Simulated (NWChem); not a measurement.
System: CH$_{3}$BO; SMILES of its parts B.[C-]#[O+]

Excerpt of the output:

```
             Northwest Computational Chemistry Package (NWChem) 7.3.0
             --------------------------------------------------------

                             Geometry "geometry" -> ""
                             -------------------------

 Output coordinates in angstroms (scale by  1.889725989 to convert to a.u.)

  No.       Tag          Charge          X              Y              Z
 ---- ---------------- ---------- -------------- -------------- --------------
    1 B                    5.0000     0.00000000     0.00000000    -1.33364600
    2 H                    1.0000    -0.25896500    -1.15204900    -1.64119100
    3 H                    1.0000    -0.86822100     0.80029500    -1.64119100
    4 H                    1.0000     1.12718600     0.35175400    -1.64119100
    5 O                    8.0000     0.00000000     0.00000000     1.31754600
    6 C                    6.0000     0.00000000     0.00000000     0.18563000

 Effective nuclear repulsion energy (a.u.)      56.5206871589

                                 NWChem DFT Module
                                 -----------------

 Summary of "ao basis" -> "ao basis" (spherical)
 ------------------------------------------------------------------------------
       Tag                 Description            Shells   Functions and Types
 ---------------- ------------------------------  ------  ---------------------
 B                          def2-svp                 6       14   3s2p1d
 H                          def2-svp                 3        5   2s1p
 O                          def2-svp                 6       14   3s2p1d
 C                          def2-svp                 6       14   3s2p1d

            General Information
            -------------------
          SCF calculation type: DFT
          Wavefunction type:  closed shell.
          No. of atoms     :     6
          No. of electrons :    22
           Alpha electrons :    11
            Beta electrons :    11
          Charge           :     0
          Spin multiplicity:     1
          Use of symmetry is: off; symmetry adaption is: off
          Maximum number of iterations: 150
          AO basis - number of functions:    57
                     number of shells:    27
          Convergence on energy requested:  1.00D-06
          Convergence on density requested:  1.00D-05
          Convergence on gradient requested:  5.00D-04

              XC Information
              --------------
                         B3LYP Method XC Potential
                     Hartree-Fock (Exact) Exchange  0.200
                        Slater Exchange Functional  0.800 local
                    Becke 1988 Exchange Functional  0.720 non-local
              Lee-Yang-Parr Correlation Functional  0.810
                  VWN I RPA Correlation Functional  0.190 local

             Grid Information
             ----------------
          Grid used for XC integration:  medium
          Radial quadrature: Mura-Knowles
          Angular quadrature: Lebedev.
          Tag              B.-S. Rad. Rad. Pts. Rad. Cut. Ang. Pts.
          ---              ---------- --------- --------- ---------
          B                   0.85       49           7.0       434
          H                   0.35       45           8.0       434
          O                   0.60       49           9.0       434
          C                   0.70       49           8.0       434
          Grid pruning is: on
          Number of quadrature shells:   282
          Spatial weights used:  Erf1

      Superposition of Atomic Density Guess
      -------------------------------------

 Sum of atomic energies:        -138.31779609

      Non-variational initial energy
      ------------------------------

 Total energy =    -139.615552
 1-e energy   =    -298.592597
 2-e energy   =     102.456357
 HOMO         =      -0.422177
 LUMO         =       0.009202

     ---------------------------------------------
      Total Density - Mulliken Population Analysis
     ---------------------------------------------

    Atom       Charge   Shell Charges
 -----------   ------   -------------------------------------------------------
    1 B    5     5.54   1.99  0.90  0.29  1.74  0.58  0.04
    2 H    1     1.00   0.69  0.29  0.01
    3 H    1     1.00   0.69  0.29  0.01
    4 H    1     1.00   0.69  0.29  0.01
    5 O    8     8.35   1.99  1.13  0.63  2.91  1.67  0.02
    6 C    6     5.12   1.99  1.00  0.28  1.34  0.44  0.07

   convergence    iter        energy       DeltaE   RMS-Dens  Diis-err
 ---------------- ----- ----------------- --------- --------- ---------
 d= 0,ls=0.0,diis     1   -139.7888888239 -1.96D+02  1.79D-02  5.78D-01
 d= 0,ls=0.0,diis     2   -139.6630788403  1.26D-01  1.12D-02  2.01D+00
 d= 0,ls=0.0,diis     3   -139.8569842577 -1.94D-01  3.32D-03  7.53D-02
 d= 0,ls=0.0,diis     4   -139.8630776628 -6.09D-03  1.34D-03  1.21D-02
 d= 0,ls=0.0,diis     5   -139.8647558490 -1.68D-03  2.17D-04  1.95D-04
  Resetting Diis
 d= 0,ls=0.0,diis     6   -139.8647946103 -3.88D-05  3.03D-05  3.61D-06
 d= 0,ls=0.0,diis     7   -139.8647951832 -5.73D-07  1.01D-05  1.69D-07
 d= 0,ls=0.0,diis     8   -139.8647951810  2.24D-09  5.46D-06  2.30D-07

         Total DFT energy =     -139.864795180984
      One electron energy =     -299.923450749575
           Coulomb energy =      122.607363525921
    Exchange-Corr. energy =      -19.069395116209
 Nuclear repulsion energy =       56.520687158879

 Numeric. integr. density =       21.999997187300

                       DFT Final Molecular Orbital Analysis
                       ------------------------------------

 Vector    9  Occ=2.000000D+00  E=-3.977946D-01
              MO Center= -3.8D-07, -1.0D-06, -1.4D+00, r^2= 1.8D+00
   Bfn.  Coefficient  Atom+Function         Bfn.  Coefficient  Atom+Function
  ----- ------------  ---------------      ----- ------------  ---------------
     6      0.300567  1 B  pz                45     -0.264605  6 C  s
    49      0.256953  6 C  pz                 2      0.228042  1 B  s
    15      0.208492  2 H  s                 20      0.208492  3 H  s
    25      0.208492  4 H  s                 46     -0.172837  6 C  s
     1      0.124584  1 B  s                 35     -0.123767  5 O  pz

 Vector   10  Occ=2.000000D+00  E=-3.392781D-01
              MO Center= -3.0D-01,  2.0D-03, -1.2D+00, r^2= 2.1D+00
   Bfn.  Coefficient  Atom+Function         Bfn.  Coefficient  Atom+Function
  ----- ------------  ---------------      ----- ------------  ---------------
     5      0.349036  1 B  py                20     -0.321969  3 H  s
    15      0.268809  2 H  s                 34      0.173768  5 O  py
     4     -0.171670  1 B  px                21     -0.165001  3 H  s
    16      0.137755  2 H  s                 37      0.134251  5 O  py
     8     -0.116685  1 B  py                33     -0.085466  5 O  px

 Vector   11  Occ=2.000000D+00  E=-3.392779D-01
              MO Center=  3.0D-01, -2.0D-03, -1.2D+00, r^2= 2.1D+00
   Bfn.  Coefficient  Atom+Function         Bfn.  Coefficient  Atom+Function
  ----- ------------  ---------------      ----- ------------  ---------------
     4      0.349036  1 B  px                25     -0.341086  4 H  s
    15      0.216580  2 H  s                 26     -0.174798  4 H  s
    33      0.173768  5 O  px                 5      0.171670  1 B  py
    36      0.134251  5 O  px                20      0.124505  3 H  s
     7     -0.116684  1 B  px                16      0.110993  2 H  s

 Vector   12  Occ=0.000000D+00  E=-5.994832D-02
              MO Center= -5.5D-02, -4.8D-02,  1.3D-01, r^2= 2.1D+00
   Bfn.  Coefficient  Atom+Function         Bfn.  Coefficient  Atom+Function
  ----- ------------  ---------------      ----- ------------  ---------------
    48      0.576226  6 C  py                51      0.512420  6 C  py
    37     -0.402939  5 O  py                34     -0.393251  5 O  py
    16      0.342471  2 H  s                 21     -0.267419  3 H  s
    15      0.181397  2 H  s                 20     -0.141644  3 H  s
     8      0.121501  1 B  py                26     -0.075049  4 H  s

 Vector   13  Occ=0.000000D+00  E=-5.994822D-02
              MO Center=  5.5D-02,  4.8D-02,  1.3D-01, r^2= 2.1D+00
   Bfn.  Coefficient  Atom+Function         Bfn.  Coefficient  Atom+Function
  ----- ------------  ---------------      ----- ------------  ---------------
    47      0.576226  6 C  px                50      0.512420  6 C  px
    36     -0.402939  5 O  px                33     -0.393252  5 O  px
    26     -0.352121  4 H  s                 21      0.241056  3 H  s
    25     -0.186507  4 H  s                 20      0.127681  3 H  s
     7      0.121500  1 B  px                16      0.111056  2 H  s

 Vector   14  Occ=0.000000D+00  E= 8.907593D-02
              MO Center=  5.9D-06, -5.4D-06, -3.1D-01, r^2= 4.4D+00
   Bfn.  Coefficient  Atom+Function         Bfn.  Coefficient  Atom+Function
  ----- ------------  ---------------      ----- ------------  ---------------
     3      2.110793  1 B  s                 52      1.550073  6 C  pz
     9      1.379245  1 B  pz                32     -1.132761  5 O  s
    46     -0.794171  6 C  s                  2     -0.493084  1 B  s
    38      0.291398  5 O  pz                 1     -0.134709  1 B  s
    49      0.112525  6 C  pz                31     -0.084962  5 O  s

     ---------------------------------------------
      Total Density - Mulliken Population Analysis
     ---------------------------------------------

    Atom       Charge   Shell Charges
 -----------   ------   -------------------------------------------------------
    1 B    5     5.33   1.99  0.75  0.23  1.81  0.51  0.04
    2 H    1     1.00   0.71  0.28  0.01
    3 H    1     1.00   0.71  0.28  0.01
    4 H    1     1.00   0.71  0.28  0.01
    5 O    8     7.99   1.99  1.13  0.59  2.82  1.43  0.02
    6 C    6     5.68   1.99  1.08  0.22  1.79  0.52  0.08

     -------------------------------------------
      Total Density - Lowdin Population Analysis
     -------------------------------------------

    Atom       Charge   Shell Charges
 -----------   ------   -------------------------------------------------------
    1 B    5     5.49   1.96  0.49  0.27  1.68  0.95  0.14
    2 H    1     0.98   0.61  0.34  0.03
    3 H    1     0.98   0.61  0.34  0.03
    4 H    1     0.98   0.61  0.34  0.03
    5 O    8     7.92   1.98  0.92  0.61  2.66  1.71  0.04
    6 C    6     5.67   1.97  0.71  0.34  1.61  0.88  0.16

     Multipole analysis of the density
     ---------------------------------

     L   x y z        total         alpha         beta         nuclear
     -   - - -        -----         -----         ----         -------
     0   0 0 0     -0.000000    -11.000000    -11.000000     22.000000

     1   1 0 0     -0.000002     -0.000001     -0.000001      0.000000
     1   0 1 0      0.000001      0.000001      0.000001     -0.000000
     1   0 0 1      0.600384      0.241285      0.241285      0.117815

     2   2 0 0    -13.872887    -10.670739    -10.670739      7.468591
     2   1 1 0      0.000005      0.000003      0.000003     -0.000001
     2   1 0 1      0.000005      0.000002      0.000002      0.000000
     2   0 2 0    -13.872886    -10.670740    -10.670740      7.468595
     2   0 1 1     -0.000004     -0.000002     -0.000002      0.000000
     2   0 0 2    -16.813619    -63.879281    -63.879281    110.944943

                     NWChem Electrostatic Potential Fit Module
                     -----------------------------------------

 Atom parameters

 Number of atoms is                                    6
 Number of basis functions is                         57

 Grid parameters

 Maximum number of grid points is                  29664
 Number of grid points is                          29663
 Grid range                                     0.300000 nm
 Grid spacing                                   0.020000 nm
 Probe radius                                   0.070000 nm
 Atom radius factor                             1.000000

 Atomic radii

    1    0.100000
    5    0.158000
    6    0.147000
    8    0.136000
 FASTESP  F
  using M.O. file = ./job.movecs

    Atom              Coordinates                           Charge

                                                  ESP

    1 B     0.000000    0.000000   -0.133365   -0.271338
    2 H    -0.025897   -0.115205   -0.164119   -0.020256
    3 H    -0.086822    0.080030   -0.164119   -0.020764
    4 H     0.112719    0.035175   -0.164119   -0.020824
    5 O     0.000000    0.000000    0.131755   -0.201489
    6 C     0.000000    0.000000    0.018563    0.534672
                                            ------------
                                               -0.000000

 Dipole moment                                  0.561529

 Quadrupole moment Qxx                          3.148002
                   Qyy                          3.155603
                   Qzz                         -6.303604

 RMS deviation kJ/mol                           0.064661

 RRMS %                                        30.924717
```

Level: B3LYP/def2-SVP. Structure relaxed at the PBE0/def2-SVP level.

Reconstruct the input file.

One answer among several that fit: the input that was run:
```
start job
memory heap 200 mb stack 900 mb global 1100 mb
geometry units angstroms noautosym nocenter noautoz
  B      0.000000     0.000000    -1.333646
  H     -0.258965    -1.152049    -1.641191
  H     -0.868221     0.800295    -1.641191
  H      1.127186     0.351754    -1.641191
  O      0.000000     0.000000     1.317546
  C      0.000000     0.000000     0.185630
end
basis spherical
  B library def2-svp
  H library def2-svp
  O library def2-svp
  C library def2-svp
end
dft
  xc b3lyp
  iterations 150
  mulliken
end
task dft energy
esp
  recalculate
  probe 0.07
  range 0.3
  factor 1.0
  spacing 0.02
end
task esp
```
